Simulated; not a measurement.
A set of 12 reactions (redistribution), with CCSD(T)/CBS values in kJ/mol:

```json
{"reaction": "`[OH][InH][F]` + `O[SiH2][SiH2]S` → `[OH][In]([F])[SH]` + `O[SiH2][SiH3]`", "ΔE": "-27.4"}
{"reaction": "`N[B]([GeH3])CF` + `[CH3][GaH2]` → `N[BH][GeH3]` + `[CH3][GaH][CH2]F`", "ΔE": "15.1"}
{"reaction": "`Cl[SiH2][SiH2][GeH3]` + `[SiH3][SiH2]CCl` → `[SiH3][SiH2][SiH2][GeH3]` + `ClC[SiH2]Cl`", "ΔE": "-18.6"}
{"reaction": "`[SiH3]OB(Cl)Br` + `FC([SiH3])Br` → `ClB(Br)Br` + `FC([SiH3])O[SiH3]`", "ΔE": "78.0"}
{"reaction": "`[SiH3]/C=C/C[SiH3]` + `BC(C)=S` → `BC([SiH3])=S` + `C/C=C\\C[SiH3]`", "ΔE": "17.4"}
{"reaction": "`Cl[SiH2][SiH2][GeH3]` + `OCB(F)S` → `OCB(F)[SiH2]Cl` + `S[SiH2][GeH3]`", "ΔE": "50.9"}
{"reaction": "`[NH2][Al]([F])[SiH3]` + `[NH2][GeH2][CH2][SiH3]` → `[NH2][Al]([SiH3])[CH2][SiH3]` + `[NH2][GeH2][F]`", "ΔE": "96.5"}
{"reaction": "`O[SiH](O)O[SiH](F)F` + `CBOC(=O)O` → `O[SiH](O)O[Si](O)(F)F` + `CBOC=O`", "ΔE": "-116.6"}
{"reaction": "`C[Si](O)(F)[SiH3]` + `C[O][GeH]([Cl])[S]C` → `C[Si](O)([SiH3])Cl` + `C[O][GeH]([F])[S]C`", "ΔE": "53.0"}
{"reaction": "`C=C[C](=C)[AlH2]` + `N[SiH](F)C[SiH3]` → `N[SiH](F)[CH2][AlH2]` + `C=CC(=C)[SiH3]`", "ΔE": "-24.7"}
{"reaction": "`N[SiH2]O[SiH2]N` + `F[SiH]([SiH3])Cl` → `N[SiH2]O[SiH2][SiH3]` + `N[SiH](F)Cl`", "ΔE": "-12.9"}
{"reaction": "`C[SiH](C)[AlH][NH2]` + `[AlH2][SiH2][SiH2]Cl` → `[NH2][AlH][SiH2][SiH2]Cl` + `C[SiH](C)[AlH2]`", "ΔE": "16.8"}
```

Isolated molecules relaxed with PBE0-D4/def2-TZVP; ΔE leaves out vibrations. CCSD(T)/CBS is the MP2 limit (def2-TZVPP, def2-QZVPP) plus CCSD(T) − MP2 in def2-TZVPP, frozen cores. This one scheme is used for every species. Double bonds are as drawn, so ΔE can hold a change between cis and trans. DFT in def2-TZVPP. B3LYP here is the variant with VWN-RPA as its local correlation; programs differ in this. Elements past krypton have def2 core potentials. For Br, Ga, Ge, In outer-core shells are correlated without core-valence functions, which leaves a few kJ/mol of doubt a bond. Scalar relativity is left out up to krypton. Each species was taken in one conformer, which may not be the lowest. Close contacts that the SMILES don't draw, and that count in the energies: S···B 2.13 Å in `BC(C)=S`; S···B 2.10 Å in `BC([SiH3])=S`; Al···F 2.03 Å in `N[SiH](F)[CH2][AlH2]`; Cl···Al 2.53 Å in `[AlH2][SiH2][SiH2]Cl`.

(1) Give the mean, mean absolute and largest difference (level minus CCSD(T)/CBS, kJ/mol) for: PBE-D4, PBE0-D4, B3LYP-D4, ωB97X-V, ωB97M-V, PBE, r2SCAN, PBE0, HF/def2-TZVPP, SCS-MP2/def2-TZVPP, HF/def2-QZVPP, MP2/def2-QZVPP, MP2/CBS(def2), CCSD/CBS(def2). (An estimate is asked.)

The largest T1 diagnostic in the set is 0.020, for `BC([SiH3])=S` (customary mark 0.02).

CCSD(T)/CBS is a level of theory with its own doubt, and the functionals carry their triple-zeta basis error, so these figures describe this set and don't rank the functionals.

Results:

(1) Computed: 
```json
{"level": "PBE-D4", "mean": "1.0", "mean absolute": "6.1", "largest": "19.7"}
{"level": "PBE0-D4", "mean": "1.5", "mean absolute": "5.2", "largest": "16.4"}
{"level": "B3LYP-D4", "mean": "0.8", "mean absolute": "3.3", "largest": "7.9"}
{"level": "ωB97X-V", "mean": "0.5", "mean absolute": "4.2", "largest": "13.9"}
{"level": "ωB97M-V", "mean": "0.8", "mean absolute": "4.0", "largest": "-8.7"}
{"level": "PBE", "mean": "1.2", "mean absolute": "6.1", "largest": "21.9"}
{"level": "r2SCAN", "mean": "1.1", "mean absolute": "4.8", "largest": "11.8"}
{"level": "PBE0", "mean": "1.7", "mean absolute": "5.0", "largest": "18.2"}
{"level": "HF/def2-TZVPP", "mean": "1.6", "mean absolute": "8.7", "largest": "-17.9"}
{"level": "SCS-MP2/def2-TZVPP", "mean": "0.0", "mean absolute": "1.5", "largest": "3.5"}
{"level": "HF/def2-QZVPP", "mean": "1.6", "mean absolute": "8.7", "largest": "-17.6"}
{"level": "MP2/def2-QZVPP", "mean": "0.1", "mean absolute": "0.9", "largest": "1.9"}
{"level": "MP2/CBS(def2)", "mean": "0.0", "mean absolute": "1.1", "largest": "3.2"}
{"level": "CCSD/CBS(def2)", "mean": "0.2", "mean absolute": "1.2", "largest": "-3.2"}
```

Wall times of runs on species here (4 to 15 atoms): PBE-D4/def2-TZVPP single point (47 runs), 1.1 to 9.5 s each on 2 to 8 threads, plus one NVIDIA H100 GPU for 6 of the runs; B3LYP-D4/def2-TZVPP single point (47 runs), 1.5 to 16 s each on 2 to 8 threads, plus one NVIDIA H100 GPU for 6 of the runs; CCSD(T)/def2-QZVPP single point (4 runs), 8 s to 4 min each on one NVIDIA H100 GPU, with 2 threads; wB97M-V/def2-TZVPP single point (47 runs), 3.2 to 44 s each on 2 to 8 threads, plus one NVIDIA H100 GPU for 6 of the runs; PBE0-D4/def2-TZVP relaxation (47 runs), 7.5 s to 1.8 min each on 2 to 8 threads, plus one NVIDIA H100 GPU for 7 of the runs; PBE0-D4/def2-TZVP vibrational analysis (24 runs), 16 s to 4.4 min each on 2 to 8 threads, plus one NVIDIA H100 GPU for one of the runs. They ran on various AMD EPYC, Arm Neoverse and Intel Xeon processors (where recorded). Some hosts and some GPUs were shared, and the program was a development build.
